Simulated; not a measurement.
Single points on W(C6H5CF3)(CO)3 (C₁₀H₅F₃O₃W).

```yaml
crystal:
  periodic: [false, false, false]
  atoms:
    - {symbol: W, position_ang: [0.498983, 0.020830, -0.861040]}
    - {symbol: C, position_ang: [-0.948882, -0.038010, 0.996176]}
    - {symbol: C, position_ang: [-2.456189, -0.097737, 1.019845]}
    - {symbol: F, position_ang: [-2.917759, -1.212015, 0.408773]}
    - {symbol: F, position_ang: [-3.005289, 0.978478, 0.413250]}
    - {symbol: F, position_ang: [-2.921310, -0.119036, 2.295401]}
    - {symbol: C, position_ang: [-0.270613, 1.224764, 0.989806]}
    - {symbol: C, position_ang: [1.154788, 1.287741, 1.058141]}
    - {symbol: C, position_ang: [1.906466, 0.073383, 1.027284]}
    - {symbol: C, position_ang: [1.250307, -1.198188, 1.054144]}
    - {symbol: C, position_ang: [-0.173201, -1.246120, 0.987858]}
    - {symbol: H, position_ang: [-0.862062, 2.149225, 0.948573]}
    - {symbol: H, position_ang: [1.664713, 2.259459, 1.059793]}
    - {symbol: H, position_ang: [3.004274, 0.115920, 1.014293]}
    - {symbol: H, position_ang: [1.834761, -2.126985, 1.053047]}
    - {symbol: H, position_ang: [-0.691210, -2.213545, 0.944542]}
    - {symbol: C, position_ang: [2.085104, 0.023779, -2.072991]}
    - {symbol: O, position_ang: [3.039828, 0.025573, -2.746284]}
    - {symbol: C, position_ang: [-0.299955, 1.393751, -2.066617]}
    - {symbol: O, position_ang: [-0.790537, 2.222013, -2.727088]}
    - {symbol: C, position_ang: [-0.304235, -1.348537, -2.068241]}
    - {symbol: O, position_ang: [-0.797973, -2.174733, -2.728655]}
basis:
  gaussian: {orbitals: def2-TZVP, fitting: {mean_field: def2-universal-jkfit}, initial_orbitals: start.molden}
hamiltonian: {xc: {name: PBE-QIDH}}
scf: {omitted_lower_state_checks: [starts]}
```

The file start.molden holds the orbitals of an earlier run on this structure, at another level or in another basis.

```sh
$ dft run in.yaml --threads 2 --pin off --events-out ev --progress --plain --max-ram 22528MiB --backend cuda --devices 0, --max-vram 18GiB
```

It prints (some lines left out):

```
Functional definition: PBE-QIDH
1529 factors; integrals over basis functions are off by at most 1.6e0 eV
mean field evaluation 1: about -26511.4090 eV, gradient 3.1e1 eV
mean field evaluation 2: about -26512.5078 eV, gradient 1.2e0 eV
mean field evaluation 4: about -26512.5184 eV, gradient 5.4e-2 eV
mean field evaluation 8: about -26512.5184 eV, gradient 2.1e-6 eV
mean field -26512.51836716 eV, -974.3170791629 hartree, gradient 2.1e-6 eV, S^2 0.000000; 0 other end points of the search recorded, 0 dependent functions left out
16 core orbitals not correlated: weight in the atoms' cores, before any rotation towards them, 1.000 or more for the frozen orbitals, at most 0.000 for the correlated occupied ones
reference -26512.51838255 eV, -974.3170797284 hartree; 49, 49 occupied and 501, 501 virtual orbitals, 1529 factors
second order -107.45338805 eV of doubles, -0.00000000 eV of singles
Total energy: -26548.33617857 eV, -975.6333594539 hartree
Checks for a lower state left out: starts
```

It took 4.5 s on 2 threads of AMD EPYC 7R13 on a shared host and a share (18 GiB) of an NVIDIA H100 80GB HBM3, peak host memory 2.5 GiB.

Geometry: PBE-D4/def2-SVP.

In the def2 sets W takes a core potential; there is no spin–orbit coupling. Correlated methods freeze 16 core orbitals; core or outer-core shells of W are correlated, in sets that lack core-valence functions. Single mean-field runs in def2-TZVP are fitted with def2-universal-jkfit.
